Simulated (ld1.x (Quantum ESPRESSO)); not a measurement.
**PBE TM dataset for W (Z = 74), non-relativistic all-electron reference.**

* Element: W (Z = 74)
* Generator: ld1.x (Quantum ESPRESSO) 7.5
* Type: norm-conserving Troullier–Martins (Kleinman–Bylander form)
* Functional: PBE
* Relativity: non-relativistic
* Frozen core: [Xe] 4f14
* Valence charge: 6
* Reference configuration: 5d4 6s0 6p0 (charge +2)
* Partial waves: 6p (bound, empty): rc 3.15 bohr; 5d (bound): rc 2.05 bohr; 6s (bound, empty): rc 2.45 bohr
* Local potential: the s channel
* Core correction: a·sin(br)/r model core inside 1.30 bohr

Results:

| Quantity | Value |
| --- | --- |
| Cutoffs needed | 30 Ry and 35 Ry (the cutoffs (Ry, on a coarse ladder) from which the occupation-weighted sum of valence levels, in a spherical-Bessel basis at the reference potential, stays within 10 and 1 mRy of its value at 400 Ry) |
| Ghost test | no extra level below or beside the all-electron valence levels (p, d, s, f tested) (spherical-Bessel basis up to 400 Ry, 20 bohr box) |
| Largest excitation error | -967 meV (all-electron minus pseudo) for 5d2 6s0 6p0, out of 7 test configurations |

Generation and tests took about 1.2 s on one core of a shared server CPU.
